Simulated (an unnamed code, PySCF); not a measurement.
Reaction R1 → P1, each structure at its B3LYP-D3(BJ)/def2-TZVP stationary point, reached from a drawn start; harmonic modes at that level show minima.
R1, C6H6 (SMILES c1ccccc1) (charge 0, multiplicity 1):
```xyz
12

C     -0.7949     1.1404     0.0331
C     -1.3845    -0.1157    -0.0577
C     -0.5896    -1.2561    -0.0908
C      0.7949    -1.1404    -0.0331
C      1.3845     0.1157     0.0577
C      0.5896     1.2561     0.0908
H     -1.4138     2.0283     0.0589
H     -2.4624    -0.2057    -0.1026
H     -1.0486    -2.2340    -0.1615
H      1.4138    -2.0283    -0.0589
H      2.4624     0.2057     0.1026
H      1.0486     2.2340     0.1615
```
P1, C6H6 (SMILES C1=CC1C1C=C1) (charge 0, multiplicity 1):
```xyz
12

C      1.6323     1.1535     0.1050
C      1.9881    -0.0806     0.2164
C      0.6283     0.1462    -0.3873
C     -0.6283    -0.1462     0.3873
C     -1.6324    -1.1535    -0.1050
C     -1.9882     0.0805    -0.2164
H      1.8461     2.1959     0.2641
H      2.7126    -0.8092     0.5355
H      0.5044     0.0132    -1.4644
H     -0.5044    -0.0132     1.4644
H     -1.8462    -2.1959    -0.2642
H     -2.7127     0.8092    -0.5355
```

```json
[
 {"level": "PBE-D4/def2-TZVPP", "reaction energy (kJ/mol)": "512.0", "minus CCSD(T)/cc-pVTZ": "-5.9"},
 {"level": "BLYP/def2-TZVPP", "reaction energy (kJ/mol)": "521.6", "minus CCSD(T)/cc-pVTZ": "3.7"},
 {"level": "revPBE-D4/def2-TZVPP", "reaction energy (kJ/mol)": "517.1", "minus CCSD(T)/cc-pVTZ": "-0.8"},
 {"level": "r2SCAN/def2-TZVPP", "reaction energy (kJ/mol)": "529.4", "minus CCSD(T)/cc-pVTZ": "11.5"},
 {"level": "B97M-V/def2-TZVPP", "reaction energy (kJ/mol)": "523.6", "minus CCSD(T)/cc-pVTZ": "5.7"},
 {"level": "B3LYP/def2-TZVPP", "reaction energy (kJ/mol)": "529.9", "minus CCSD(T)/cc-pVTZ": "11.9"},
 {"level": "B3LYP-D4/def2-TZVPP", "reaction energy (kJ/mol)": "537.8", "minus CCSD(T)/cc-pVTZ": "19.9"},
 {"level": "PBE0/def2-TZVPP", "reaction energy (kJ/mol)": "516.4", "minus CCSD(T)/cc-pVTZ": "-1.5"},
 {"level": "PBE0-D4/def2-TZVPP", "reaction energy (kJ/mol)": "520.2", "minus CCSD(T)/cc-pVTZ": "2.3"},
 {"level": "BHLYP-D4/def2-TZVPP", "reaction energy (kJ/mol)": "547.2", "minus CCSD(T)/cc-pVTZ": "29.3"},
 {"level": "CAM-B3LYP-D3(BJ)/def2-TZVPP", "reaction energy (kJ/mol)": "529.0", "minus CCSD(T)/cc-pVTZ": "11.0"},
 {"level": "wB97M-V/def2-TZVPP", "reaction energy (kJ/mol)": "511.7", "minus CCSD(T)/cc-pVTZ": "-6.2"},
 {"level": "B2PLYP-D3(BJ)/def2-TZVPP", "reaction energy (kJ/mol)": "535.2", "minus CCSD(T)/cc-pVTZ": "17.3"},
 {"level": "MP2/cc-pVDZ", "reaction energy (kJ/mol)": "538.0", "minus CCSD(T)/cc-pVTZ": "20.1"},
 {"level": "MP2/cc-pVTZ", "reaction energy (kJ/mol)": "530.2", "minus CCSD(T)/cc-pVTZ": "12.2"},
 {"level": "MP2/cc-pVQZ", "reaction energy (kJ/mol)": "529.4", "minus CCSD(T)/cc-pVTZ": "11.4"},
 {"level": "SCS-MP2/cc-pVDZ", "reaction energy (kJ/mol)": "522.6", "minus CCSD(T)/cc-pVTZ": "4.7"},
 {"level": "CCSD/cc-pVTZ", "reaction energy (kJ/mol)": "514.2", "minus CCSD(T)/cc-pVTZ": "-3.7"},
 {"level": "CCSD(T)/cc-pVDZ", "reaction energy (kJ/mol)": "525.3", "minus CCSD(T)/cc-pVTZ": "7.4"},
 {"level": "CCSD(T)/cc-pVTZ", "reaction energy (kJ/mol)": "517.9", "minus CCSD(T)/cc-pVTZ": "0.0"}
]
```

 The comparison column counts from a level with limits of its own.

P less R. No zero-point or thermal terms. One arrangement of each flexible species, with no search for the lowest.

Frozen-core correlation throughout.

Run with the unnamed code with Gaussian orbitals; PySCF for the D3/D4 terms. No computed number here is a measurement.
